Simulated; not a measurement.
Reactions of C₆H₁₂ (`CCC=CCC`).

Gas-phase electronic energies from the program, PBE0-D4/def2-TZVP geometries. CCSD(T)/CBS adds triple-zeta CCSD(T) − MP2 to the extrapolated MP2 energy (def2 sets, frozen cores). This one scheme is used for every species. Double bonds are as drawn, so ΔE can hold a change between cis and trans. DFT in def2-TZVPP. B3LYP here is the variant with VWN-RPA as its local correlation; programs differ in this. def2 core potentials past Kr. For Ga, Te outer-core shells are correlated without core-valence functions, which leaves a few kJ/mol of doubt a bond. Scalar relativity is left out up to krypton. One conformer a species, not always the lowest.

| reaction | r2SCAN-D4 (eV) | B3LYP-D4 (eV) | B2PLYP (eV) |
| --- | --- | --- | --- |
| `CC/C=C/CC` + SiH₄ → `CC/C=C/[SiH3]` + `CC` | -0.36 | -0.34 | -0.34 |
| `CC/C=C/CC` + `[OH][GaH2]` → `CC[O][GaH2]` + `C=CCC` | 0.60 | 0.55 | 0.60 |
| `CC/C=C/CC` + `CCS` → `CCC(C)S` + `C=CCC` | 0.05 | 0.06 | 0.07 |
| `CC/C=C/CC` → `C1CCCCC1` | -0.54 | -0.41 | -0.42 |
| `CC/C=C/CC` → `C=CCCCC` | 0.13 | 0.12 | 0.15 |
| `CC/C=C/CC` + `CCCS` → `CCCSCC` + `C=CCC` | 0.12 | 0.11 | 0.13 |
| `CC/C=C/CC` + H₂Te → `CC[TeH]` + `C=CCC` | 0.10 | 0.08 | 0.07 |

Q: Give the CCSD(T)/CBS values in the same order. (Best estimate.)

A: the program gave: -0.33, 0.63, 0.01, -0.56, 0.09, 0.10, 0.03 eV.

Largest T1 diagnostic: 0.015, for `[OH][GaH2]`.

Wall-clock times of runs on species here (3 to 18 atoms): PBE0-D4/def2-TZVPP single point (15 runs), 0.25 to 17 s each on 2 to 4 threads, plus one NVIDIA H100 GPU for 4 of the runs; PBE0-D4/def2-TZVP vibrational analysis (9 runs), 1.5 s to 4.3 min each on 2 to 4 threads. They ran on various AMD EPYC, Arm Neoverse and Intel Xeon processors (where recorded). Some hosts and some GPUs were shared, and the program was a development build.
